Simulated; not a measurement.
Reactions of `C#CC=C`.

Computed with an electronic-structure code on PBE0-D4/def2-TZVP structures; ΔE is electronic, products minus reactants. CCSD(T)/CBS is the MP2 limit (def2-TZVPP, def2-QZVPP) plus CCSD(T) − MP2 in def2-TZVPP, frozen cores. This one scheme is used for every species. Functionals use def2-TZVPP. B3LYP here is the variant with VWN-RPA as its local correlation; programs differ in this. def2 core potentials past Kr. For Se, Sn outer-core shells are correlated without core-valence functions, which leaves a few kJ/mol of doubt a bond. Scalar relativity is left out up to krypton. Each species was taken in one conformer, which may not be the lowest.

```json
{"reaction": "`C#CC=C` + `[OH][SnH3]` → `C=C[O][SnH3]` + acetylene", "MP2/CBS(def2) (eV)": "0.51", "B3LYP-D4 (eV)": "0.45", "CCSD/CBS(def2) (eV)": "0.45", "r2SCAN-D4 (eV)": "0.46", "CCSD(T)/CBS(def2) (eV)": "0.45"}
{"reaction": "`C#CC=C` + `CC(O)F` → `C#COC(C)F` + ethylene", "MP2/CBS(def2) (eV)": "1.13", "B3LYP-D4 (eV)": "1.00", "CCSD/CBS(def2) (eV)": "1.06", "r2SCAN-D4 (eV)": "1.03", "CCSD(T)/CBS(def2) (eV)": "1.07"}
{"reaction": "`C#CC=C` + `C=C(N)S` → `C=CNC(=C)S` + acetylene", "MP2/CBS(def2) (eV)": "0.33", "B3LYP-D4 (eV)": "0.31", "CCSD/CBS(def2) (eV)": "0.34", "r2SCAN-D4 (eV)": "0.32", "CCSD(T)/CBS(def2) (eV)": "0.32"}
{"reaction": "`C#CC=C` + H₂Se → `C#C[SeH]` + ethylene", "MP2/CBS(def2) (eV)": "0.38", "B3LYP-D4 (eV)": "0.43", "CCSD/CBS(def2) (eV)": "0.39", "r2SCAN-D4 (eV)": "0.46", "CCSD(T)/CBS(def2) (eV)": "0.39"}
```

Largest T1 diagnostic: 0.015, for `C=C[O][SnH3]`.

Wall times of runs on species here (3 to 13 atoms): PBE0-D4/def2-TZVPP single point (11 runs), 0.4 to 10 s each; r2SCAN-D4/def2-TZVPP single point (11 runs), 0.65 to 15 s each; CCSD(T)/def2-TZVPP single point (11 runs), 1.1 s to 2.8 min each; PBE0-D4/def2-TZVP vibrational analysis (9 runs), 4.5 s to 3.9 min each. They ran on 2 to 4 threads of various AMD EPYC, Arm Neoverse and Intel Xeon processors (where recorded). Some hosts were shared with other jobs. The program was a development build.
